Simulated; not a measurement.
Reaction (isomerisation): `[CH3][AlH][BH]O` → `OB[CH2][AlH2]`

Program: an electronic-structure code. Geometries: PBE0-D4/def2-TZVP. ΔE: electronic, gas phase. CCSD(T)/CBS is the MP2 limit (def2-TZVPP, def2-QZVPP) plus CCSD(T) − MP2 in def2-TZVPP, frozen cores. DFT in def2-TZVPP. B3LYP here is the variant with VWN-RPA as its local correlation; programs differ in this. One conformer a species, not always the lowest.

Is it downhill or uphill in electronic energy at CCSD(T)/CBS, and by how much? (Estimate.)

The calculation gave: Downhill: ΔE = -74.7 kJ/mol.

What do these levels give: LDA (SPW92), revPBE-D4, r2SCAN0-D4, revPBE, BLYP, PBE0, B3LYP, r2SCANh, r2SCAN0, HF/def2-QZVPP, MP2/def2-QZVPP, CCSD/CBS(def2)? (Estimate.)

The program gave: LDA (SPW92) -79.6, revPBE-D4 -72.0, r2SCAN0-D4 -81.3, revPBE -65.9, BLYP -69.5, PBE0 -73.5, B3LYP -73.7, r2SCANh -80.1, r2SCAN0 -81.0, HF/def2-QZVPP -80.3, MP2/def2-QZVPP -82.7, CCSD/CBS(def2) -75.1 kJ/mol.

What do rigid-rotor, harmonic-oscillator terms from PBE0-D4/def2-TZVP frequencies (298.15 K, 1 bar) make of the CCSD(T)/CBS value? (Estimate.)

Computed: ΔZPE = -4.7 kJ/mol, ΔH = -81.0 kJ/mol, ΔS = -20 J/(mol·K), ΔG = -75.2 kJ/mol. Modes under 50 cm⁻¹ make the entropy rough.

Largest T1 diagnostic among the species: 0.013.

From BLYP to BHLYP (50 % exact exchange), in def2-TZVPP and without D4, ΔE moves by −9.3 kJ/mol. Leaving LDA and LC-ωPBE aside and taking each functional with its dispersion term where it has one, the values, not all of them listed here, spread over 22.4 kJ/mol, from B97M-V to PBE-D4. LDA lies −10.4 kJ/mol from PBE without D4.

Wall times of runs on species here (10 atoms): revPBE-D4/def2-TZVPP single point (2 runs), 2.6 to 2.9 s each; PBE0-D4/def2-TZVPP single point (2 runs), 3.3 to 3.6 s each; MP2/def2-QZVPP single point (2 runs), 23 to 27 s each; PBE0-D4/def2-TZVP relaxation (2 runs), 91 s to 4.4 min each. They ran on 2 threads of Arm Neoverse V1. The hosts were shared, so the times are rough. The program was a development build.
